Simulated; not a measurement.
Reactions of `N[SiH](Cl)Br`.

Gas-phase electronic energies from the program, PBE0-D4/def2-TZVP geometries. CCSD(T)/CBS is the MP2 limit (def2-TZVPP, def2-QZVPP) plus CCSD(T) − MP2 in def2-TZVPP, frozen cores. This one scheme is used for every species, atoms too. No spin–orbit coupling; open shells (•) take unrestricted orbitals. Bonds to Br are less sure, by a few kJ/mol each and by 10 to 20 or more in all where they break to atoms, as the def2 sets lack core-valence functions. Scalar relativity is left out up to krypton. One conformer a species, not always the lowest.

Problem. Order these by ΔE at CCSD(T)/CBS, lowest first. (Best estimate.)
A. `N[SiH](Cl)Br` → H• + `N[Si](Cl)Br`•
B. `N[SiH](Cl)Br` + CH₄ → `C[SiH](N)Br` + HCl
C. `N[SiH](Cl)Br` + H₂ → `Cl[SiH2]Br` + NH₃
D. `N[SiH](Cl)Br` + `C#C[SiH2]O` → `O[SiH](Cl)Br` + `C#C[SiH2]N`
E. `N[SiH](Cl)Br` + H₂O → `O[SiH](Cl)Br` + NH₃
F. `N[SiH](Cl)Br` + CH₃SH → `CS[SiH](N)Cl` + HBr
G. `N[SiH](Cl)Br` → HCl + `N[Si]Br`
H. `N[SiH](Cl)Br` + ethylene → `C=C[SiH](N)Cl` + HBr

Solution. E (-9.9 kcal/mol), D (-0.3 kcal/mol), F (+7.5 kcal/mol), C (+11.1 kcal/mol), H (+20.7 kcal/mol), B (+22.9 kcal/mol), G (+53.1 kcal/mol), A (+97.0 kcal/mol).

Largest T1 diagnostic: 0.012, for `C#C[SiH2]O`.

Wall times of runs on species here (2 to 11 atoms): PBE0-D4/def2-TZVPP single point (18 runs), 0.05 to 4.6 s each; PBE0-D4/def2-TZVP vibrational analysis (18 runs), 0.15 s to 2.9 min each. They ran on 2 to 4 threads of various AMD EPYC, Arm Neoverse and Intel Xeon processors (where recorded). Some hosts were shared, so the times are rough. The program was a development build.
